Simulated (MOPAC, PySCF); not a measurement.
Ligands exchanged one at a time, In SiH3-N(CH3)2. Gas-phase values, no solvent. One relaxed conformer stands for each flexible species; it need not be the lowest. Strings in code marks are SMILES.

Quantity: redistribution energy (mixed species minus the weighted end members), in eV. Semi-empirical values (MOPAC) are differences of heats of formation.

Level 1: PBE-D3(BJ)/def2-TZVP // B3LYP-D3(BJ)/def2-SVP (PySCF)
Level 2: SVWN5/6-31G* (LANL2DZ on In) // B3LYP-D3(BJ)/def2-SVP (PySCF)
Level 3: AM1 // B3LYP-D3(BJ)/def2-SVP (MOPAC)
Level 4: PM7 // B3LYP-D3(BJ)/def2-SVP (MOPAC)

| species | level 2 | level 3 | level 4 |
|---|---|---|---|
| 1 of 3 SiH3 replaced by N(CH3)2: `C[N](C)[In]([SiH3])[SiH3]` (C–N–In–Si torsion 1°) | -0.300 | -0.45 | 0.56 |
| 2 of 3 SiH3 replaced by N(CH3)2: `C[N](C)[In]([SiH3])[N](C)C` (C–N–In–Si torsion 13°, Si–In–N–C torsion -166°) | -0.227 | -0.44 | 0.394 |

**Question.** What does level 1 give for each?

**Answer.** 
- 1 of 3 SiH3 replaced by N(CH3)2: `C[N](C)[In]([SiH3])[SiH3]` (C–N–In–Si torsion 1°): -0.301
- 2 of 3 SiH3 replaced by N(CH3)2: `C[N](C)[In]([SiH3])[N](C)C` (C–N–In–Si torsion 13°, Si–In–N–C torsion -166°): -0.229
